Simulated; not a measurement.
One change: `[CH3][Ge][O][SiH3]` becomes `[F][Ge][O][SiH3]`.

PBE0-D4/def2-TZVP geometries, multiplicity 1. Each molecule was computed in one conformer, which needn't be the lowest.

Scalar relativity is left out up to krypton.

| property | `[CH3][Ge][O][SiH3]` |
| --- | --- |
| size of the dipole moment (ωB97M-V/def2-TZVPP) / D | 1.18 |
| HOMO energy (B3LYP/def2-TZVPP) / eV | -6.38 |
| LUMO energy (ωB97M-V/def2-TZVPP) / eV | -0.17 |
| size of the dipole moment (B3LYP/def2-TZVPP) / D | 1.11 |
| LUMO energy (PBE/def2-TZVPP) / eV | -2.94 |
| HOMO energy (PBE0/def2-TZVPP) / eV | -6.55 |

(1) What does the change do to each property? (Estimate.)

Results:

(1) The program gave:
```csv
property,`[F][Ge][O][SiH3]`,shift
size of the dipole moment (ωB97M-V/def2-TZVPP) / D,1.57,0.39
HOMO energy (B3LYP/def2-TZVPP) / eV,-8.37,-1.99
LUMO energy (ωB97M-V/def2-TZVPP) / eV,-0.28,-0.11
size of the dipole moment (B3LYP/def2-TZVPP) / D,1.54,0.43
LUMO energy (PBE/def2-TZVPP) / eV,-3.05,-0.11
HOMO energy (PBE0/def2-TZVPP) / eV,-8.53,-1.98
```

With PBE0 the HOMO falls by 1.98 eV and the LUMO falls by 0.14 eV, so the gap widens by about 1.84 eV. PBE moves the HOMO by -1.85 eV and ωB97M-V by -2.07 eV. The zero-point energy changes by -87.1 kJ/mol with -9 modes. Dipoles are sizes alone; their direction can turn.

B3LYP here is the variant with VWN-RPA as its local correlation; programs differ in this.

Wall-clock times of runs on species here (7 to 10 atoms): PBE0-D4/def2-TZVPP single point (2 runs), 2.1 to 6.5 s each; B97M-V/def2-TZVPP single point (2 runs), 6.5 to 12 s each; PBE0-D4/def2-TZVP relaxation (2 runs), 22 to 70 s each; PBE0-D4/def2-TZVP vibrational analysis (2 runs), 63 s to 7.9 min each. They ran on 2 to 4 threads of Arm Neoverse V1 (where recorded). Some hosts were shared, so the times are rough. The program was a development build.
